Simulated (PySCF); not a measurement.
MSe for M along the sixth-period p block

HF with triple-zeta basis sets in PySCF, for the lowest determinant that a PBE0 search found; no spin–orbit coupling. De refers to high-spin ground-configuration atoms. A positive dipole means M(−)Se(+).

```csv
M,basis,reference,state (unpaired electrons),Re (Å),ωe (cm⁻¹),De (eV),μ (D)
Tl,def2-TZVPP,UHF,doublet (π ↑),2.749,168,1.69,-4.31
Pb,def2-TZVPP,RHF,singlet (closed shell),2.387,312,1.95,-4.73
At,def2-TZVPP,UHF,doublet (π ↑),2.574,233,0.53,-0.48
```

The shortest bond is that of PbSe (2.387 Å), the longest that of TlSe (2.749 Å). PbSe is bound most strongly (1.95 eV) and AtSe least (0.53 eV).

The state changes along the series, so neighbouring rows are not always alike in their bonding.

These are scalar-relativistic numbers at best; spin–orbit coupling would shift them, the dissociation energy most. Where the molecule has an RHF reference, its open-shell atoms are computed with UHF. Hartree–Fock leaves out correlation, which carries a large part of most bond energies and some tenths to 1 eV of ionisation energies. States were picked by a PBE0 search and need not be the measured ground states.
